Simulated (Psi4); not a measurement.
The aim was a calculation of CH₂I₂, charge +1, doublet, at the geometry of the source list (a state made from the parent by changing its charge; the spin is typed, not shown lowest) (all electrons, no relativity) with HF/STO-3G (Psi4).

Input for Psi4:
```
memory 2 GB

molecule mol {
1 2
I 
C  1 2.143505
I  2 2.143637 1 114.507083
H  2 1.083573 1 107.795754 3 119.933360
H  2 1.083583 4 111.198647 1 -117.957077
}

set {
  basis sto-3g
  scf_type pk
}

energy('scf')
print_variables()
```

The log (banner, timings and long lists left out):

```
  Energy threshold   = 1.00e-06
  Density threshold  = 1.00e-06
  Integral threshold = 1.00e-12

  ==> Primary Basis <==

  Basis Set: STO-3G
    Blend: STO-3G
    Number of shells: 27
    Number of basis functions: 61
    Number of Cartesian functions: 65
    Spherical Harmonics?: true
    Max angular momentum: 2

Traceback (most recent call last):
  File "psi4", line 375, in <module>
  File "<string>", line 26, in <module>
  File "site-packages/psi4/driver/driver.py", line 533, in energy
  File "site-packages/psi4/driver/procrouting/proc.py", line 2760, in run_scf
  File "site-packages/psi4/driver/procrouting/proc.py", line 1939, in scf_helper
  File "site-packages/psi4/driver/procrouting/proc.py", line 1438, in scf_wavefunction_factory

RuntimeError:
Fatal Error: RHF: RHF reference is only for singlets.
The most recent 5 function calls were:

psi::PsiException::PsiException(std::__cxx11::basic_string<char, std::char_traits<char>, std::allocator<char> >, char const*, int)

Printing out the relevant lines from the Psithon --> Python processed input file:
    H  2 1.083583 4 111.198647 1 -117.957077
    ""","mol")
    core.IO.set_default_namespace("mol")
    core.set_global_option("BASIS", "sto-3g")
    core.set_global_option("SCF_TYPE", "pk")
--> energy('scf')
    print_variables()

!----------------------------------------------------------------------------------!
!                                                                                  !
! Fatal Error: RHF: RHF reference is only for singlets.                            !
! The most recent 5 function calls were:                                           !
! psi::PsiException::PsiException(std::__cxx11::basic_string<char,                 !
!     std::char_traits<char>, std::allocator<char> >, char const*, int)            !
!                                                                                  !
!----------------------------------------------------------------------------------!
```

### Question
Find the mistake and give the fix.

### Answer
The reference was left at its restricted default for an open shell. The program stops before any SCF cycle: `Fatal Error: RHF: RHF reference is only for singlets.`. Mend: set reference uhf or uks.
```diff
   basis sto-3g
+  reference uhf
   scf_type pk
```
The mended run converges to -13739.66333 Eh.
